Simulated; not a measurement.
Reaction (isomerisation): `F/C=[CH]\[GeH2][F]` → `F[C@H]1[CH2][Ge@@H]1[F]`

Calculated with an electronic-structure code (gas phase, PBE0-D4/def2-TZVP geometries, no zero-point term in ΔE). CCSD(T)/CBS adds triple-zeta CCSD(T) − MP2 to the extrapolated MP2 energy (def2 sets, frozen cores). Functionals use def2-TZVPP. For Ge outer-core shells are correlated without core-valence functions, which leaves a few kJ/mol of doubt a bond. Scalar relativity is left out up to krypton. Each species was taken in one conformer, which may not be the lowest.

CCSD(T)/CBS gives +93.9 kJ/mol.

Q: Another level gave +102.4 kJ/mol. Which?
A. B2PLYP/def2-TZVPP
B. HF/def2-TZVPP
C. PBE-D4/def2-TZVPP
D. r2SCAN/def2-TZVPP

A: A. B2PLYP 102.4, r2SCAN 90.5, PBE-D4 81.8, HF/def2-TZVPP 134.7 kJ/mol.

Largest T1 diagnostic among the species: 0.012.

From PBE to PBE0 (25 % exact exchange), in def2-TZVPP and without D4, ΔE moves by +3.3 kJ/mol. In def2-TZVPP, CCSD(T) changes the Hartree–Fock value by −33.9 kJ/mol (the triples alone add −2.9 kJ/mol) and MP2 changes it by −40.3 kJ/mol.

CCSD(T)/CBS has its own doubt, a few kJ/mol and more with outer-core shells, so smaller differences from it don't rank the levels.

Wall-clock times of runs on species here (9 atoms): PBE-D4/def2-TZVPP single point (2 runs), 1.3 to 2.4 s each; CCSD(T)/def2-TZVPP single point (2 runs), 77 s to 3 min each. They ran on 4 threads of Arm Neoverse V1 or Intel Xeon Platinum 8559C. The hosts were shared, so the times are rough. The program was a development build.
